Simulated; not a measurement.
Results of a calculation; reference values are marked as such.
All-electron atom: Se in [Ar] 3d10 4s2 4p4. Code: a radial shooting solver on a logarithmic mesh with Libxc functionals. Model: Dirac Kohn-Sham, OLYP, spin-unpolarised, spherical densities, finite nucleus; open shells are shared between the two j in proportion to 2j + 1; Fermi nuclear charge, rms radius 4.14 fm.

Normalised radial functions P(r) = r R(r) (large component), r in bohr:

```
   r/bohr * 4p3/2 (the largest magnitude, 0.696, reaches the edge; | marks zero)
 0.001697                             *
 0.002228                             *
 0.002924                             *
 0.003838                             *
 0.005038                             *
 0.006666                             *
  0.00875                             *
  0.01149                             *
  0.01508                             |*
  0.01979                             |*
  0.02597                             | *
  0.03409                             |  *
  0.04475                             |   *
  0.05874                             |    *
   0.0771                             |      *
   0.1012                             |      *
   0.1339                             |     *
   0.1758                             |  *
   0.2307                           * |
   0.3028                     *       |
   0.3975                 *           |
   0.5217                   *         |
   0.6848                          *  |
   0.8988                             |       *
     1.18                             |                  *
    1.549                             |                         *
    2.049                             |                          *
    2.689                             |                     *
     3.53                             |             *
    4.634                             |      *
    6.082                             |  *
    7.983                             |*
```

4p3/2: eigenvalue -6.255 eV, 2 radial nodes at r = 0.210, 0.742 bohr, <r> = 2.32 bohr, 90 % of the charge inside 3.61 bohr.

Cost: the calculation behind this took 0.09 s of wall time on one thread (processor not recorded).
